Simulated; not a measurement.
Pd+, 45 electrons, occupied as [Ar] 3d9 4s2 4p6 4d10 (not the ground configuration).

Method: scalar-relativistic Kohn-Sham, BLYP, spin-polarised, spherical densities, finite nucleus; open shells are filled with parallel spins first (spin-orbit coupling, left out, can overturn this in heavy ions); Fermi nuclear charge, rms radius 4.5318 fm; computed with a radial shooting solver on a logarithmic mesh with Libxc functionals.

Energy parts (eV):
total: -136977.367
kinetic: 142097.687
electron-nucleus: -329914.040
Hartree: 54729.677
exchange-correlation: -3890.691

Orbitals (lengths in bohr, moments of r in powers of bohr; r(max) is where P^2 peaks):
orbital  occ.  eigenvalue (eV)   r(max)
1s up       1        -24211.36  0.02066
1s down     1        -24211.34  0.02066
2s up       1        -3572.762   0.1168
2s down     1        -3570.872   0.1168
2p up       3        -3208.004  0.09339
2p down     3        -3206.571  0.09337
3s up       1        -669.0552   0.3404
3s down     1        -666.7065   0.3405
3p up       3        -549.2777   0.3332
3p down     3        -546.9116   0.3333
3d up       5        -360.5520   0.2796
3d down     4        -357.8655   0.2798
4s up       1        -100.2895   0.8365
4s down     1         -99.9316   0.8377
4p up       3         -65.2506   0.8896
4p down     3         -64.9562   0.8912
4d up       5         -15.7793    1.042
4d down     5         -15.6138    1.045

The highest occupied level is 4d down at -15.614 eV. The density falls to 0.001 e/bohr^3 at r = 3.61 bohr. The electron density at the nucleus is 1.361e+05 e/bohr^3 (large components only). Spin moment in Bohr magnetons: 1. The spin density at the nucleus is -0.415 e/bohr^3 (1s -0.202, 2s -4.224, 3s 2.860, 4s 1.151). Summed over all electrons, <r^2> = 35.73 bohr^2, which gives a Langevin (diamagnetic) susceptibility term of -28.3 x 10^-6 cm^3/mol.

Run time: the run behind this took 0.16 s (wall time) on one thread (processor not recorded).
